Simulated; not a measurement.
Reaction (ligand exchange at the Si–O bond): `NC(O)(F)O[SiH3]` + `CO[AsH2]` → `CO[AsH][SiH3]` + `NC(O)(O)F`

Program: an electronic-structure code. Geometries: PBE0-D4/def2-TZVP. ΔE: electronic, gas phase. CCSD(T)/CBS adds triple-zeta CCSD(T) − MP2 to the extrapolated MP2 energy (def2 sets, frozen cores). DFT in def2-TZVPP. B3LYP here is the variant with VWN-RPA as its local correlation; programs differ in this. For As outer-core shells are correlated without core-valence functions, which leaves a few kJ/mol of doubt a bond. Scalar relativity is left out up to krypton. Each species was taken in one conformer, which may not be the lowest.

| level | ΔE (kJ/mol) | difference from CCSD(T)/CBS |
| --- | --- | --- |
| PBE-D4 | 45.8 | -19.4 |
| r2SCAN-D4 | 60.7 | -4.5 |
| PBE0-D4 | 51.4 | -13.8 |
| B3LYP-D4 | 64.9 | -0.3 |
| ωB97X-V | 66.9 | 1.7 |
| ωB97M-V | 67.6 | 2.4 |
| B2PLYP | 67.5 | 2.3 |
| PBE | 45.0 | -20.2 |
| r2SCAN | 60.3 | -4.9 |
| PBE0 | 50.7 | -14.5 |
| B3LYP | 63.8 | -1.4 |
| HF/def2-TZVPP | 83.6 | 18.4 |
| MP2/def2-TZVPP | 68.7 | 3.5 |
| SCS-MP2/def2-TZVPP | 73.4 | 8.2 |
| CCSD/def2-TZVPP | 69.3 | 4.1 |
| CCSD(T)/def2-TZVPP | 66.9 | 1.7 |
| HF/def2-QZVPP | 85.6 | 20.4 |
| MP2/def2-QZVPP | 68.4 | 3.2 |
| SCS-MP2/def2-QZVPP | 73.1 | 7.9 |
| HF/CBS(def2) | 85.9 | 20.7 |
| MP2/CBS(def2) | 66.9 | 1.7 |
| CCSD/CBS(def2) | 67.5 | 2.3 |
| CCSD(T)/CBS | 65.2 | 0 |

Largest T1 diagnostic among the species: 0.012.

In def2-TZVPP, CCSD(T) changes the Hartree–Fock value by −16.7 kJ/mol (the triples alone add −2.3 kJ/mol) and MP2 changes it by −15.0 kJ/mol. From PBE to PBE0 (25 % exact exchange), in def2-TZVPP and without D4, ΔE moves by +5.8 kJ/mol.

CCSD(T)/CBS has its own doubt, a few kJ/mol and more with outer-core shells, so smaller differences from it don't rank the levels.

Wall times of runs on species here (8 to 12 atoms): PBE0-D4/def2-TZVPP single point (4 runs), 2.4 to 8 s each on 2 to 4 threads; r2SCAN-D4/def2-TZVPP single point (4 runs), 3.8 to 9.6 s each on 2 to 4 threads; MP2/def2-QZVPP single point (4 runs), 5.5 to 43 s each on 2 to 4 threads, plus one NVIDIA H100 GPU for one of the runs; PBE0-D4/def2-TZVP vibrational analysis (3 runs), 78 s to 13 min each on 2 threads. They ran on AMD EPYC 7B13 or Arm Neoverse V1 (where recorded). Some hosts and some GPUs were shared, so the times are rough. The program was a development build.
